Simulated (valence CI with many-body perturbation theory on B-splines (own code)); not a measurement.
Fr VII: key properties

Calculated by configuration interaction combined with many-body perturbation theory (CI+MBPT): three valence electrons over a frozen Dirac-Fock core [Xe] 4f14 5d10, radial functions for each j: 11 s, 11 p, 9 d, 7 f, 5 g, 2 h, 1 i, with the one-electron correlation potential Σ1 (screened to all orders), the two-electron term Σ2, the three-electron term Σ3, Breit, model QED; selected single and double excitations, second order for the rest, scaled by the run's own slope (own B-spline code, finite nucleus).

With an open or low-lying f shell, different configurations can be misplaced against each other by up to about 5,000 cm⁻¹. No measured spectrum was set against this ion. As an estimate, levels hold to about 250 cm⁻¹ or 0.2 % of their energy and the worst to 1 %, as in measured heavy ions of charge 2 to 7; those with d or f electrons hold less well. Core correlation moves these levels by up to 15000 cm⁻¹, and in measured spectra 5 to 20 % of such shifts remained as error; rates that hang on mixing are uncertain with them. The list stops below the first excitations out of the core.

Levels are named by their leading jj configuration (3d3/2^4 stands for four electrons in 3d with j = 3/2), which in mixed levels can hold well under half, so a name can repeat and another be missing.

Rates and lifetimes use the calculated energies. Strong lines usually hold to 10 to 20 %, long lifetimes can be off by a factor of two.

Q: What is the ground level?

A: (6s^2 6p1/2) J=1/2, composition 99 % 6s2 6p 2P°, g = 0.665.

Q: Among levels below 41.178 eV, which E1 lines absorb most strongly from the ground level?

A: to (6s^2 6d3/2) J=3/2 at 44.52 nm, f = 1.52; to (6s 6p1/2 6p3/2) J=1/2 at 52.80 nm, f = 0.659; to (6s 6p1/2 6p3/2) J=3/2 at 54.97 nm, f = 0.405.

Q: How well does LS coupling describe the low levels?

A: Among the lowest 20 levels the leading LS term, summed over configurations, holds 78 % on average. For single configurations the figures are 74 % in LS and 87 % in jj coupling. Terms mix most in the J = 7/2 level at 38.648 eV, where the leading one holds 37 %.

Q: Where does the other parity begin?

A: At (6s 6p1/2^2) J=1/2, 14.521 eV.

Q: Name the longest-lived excited levels whose lifetime is computed, and their main decay.

A: (6s^2 6p3/2) J=3/2 at 6.734 eV lives 645 μs, mostly by M1 to (6s^2 6p1/2) J=1/2; (5f5/2 6s^2) J=5/2 at 24.908 eV lives 459 ns, mostly by E1 to (6s 6p1/2 6p3/2) J=3/2.

Q: What is the ionisation energy?

A: 80.684 eV; NIST lists 80 ± 2 eV (theoretical).

Run time: the run behind this took 2.2 min on one thread of Intel Xeon at 2.3 GHz. The host was shared, so the time is rough.
